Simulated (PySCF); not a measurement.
Compound: [Mo(NMe)Cl4]-, CH3Cl4MoN (charge -1 and doublet state).
Bonds: Mo1–N2, Mo1–Cl7, Mo1–Cl8, Mo1–Cl9, Mo1–Cl10, N2–C3. Hydrogens: H4, H5, H6 on C3.

Method used: PySCF 2.14.0, PBE0-D3(BJ)/def2-SVP geometry optimisation, gas phase, def2 core potentials past Kr.

(1) Give the optimised bond lengths and angles.

Results:

(1) 
```csv
bond,length (Å)
Mo1–N2,1.682
Mo1–Cl7 and 3 like bonds,2.378
N2–C3,1.404
"C3–H4, C3–H5, C3–H6",1.104
```

Bonds in one row agree within 0.01 Å and their mean is given. A selection of angles:
```csv
angle,degrees
N2–Mo1–Cl7,104.7
N2–Mo1–Cl8,104.0
Cl7–Mo1–Cl8,86.7
Cl7–Mo1–Cl9,152.2
Cl8–Mo1–Cl9,86.4
Mo1–N2–C3,177.9
N2–C3–H4,110.4
N2–C3–H5,110.6
H4–C3–H5,108.3
```

Mo1 (molybdenum bonded to 4 Cl and N) is square pyramidal (τ5 = (β − α)/60° = 0.00 from the two widest angles, 152.2° and 152.1° (0 for a square pyramid, 1 for a trigonal bipyramid)).

Point group: near Cs, missed by 0.22 Å at most; the miss may be what the optimiser left on a soft mode. No frequency check. ⟨S²⟩ = 0.762 (exact for a doublet: 0.75).

The PBE0-D3(BJ)/def2-SVP geometry optimisation behind this (10 atoms in its input) took 7.7 min on one thread of Arm Neoverse V1, with a peak memory of 0.73 GiB. The host was shared with other jobs.
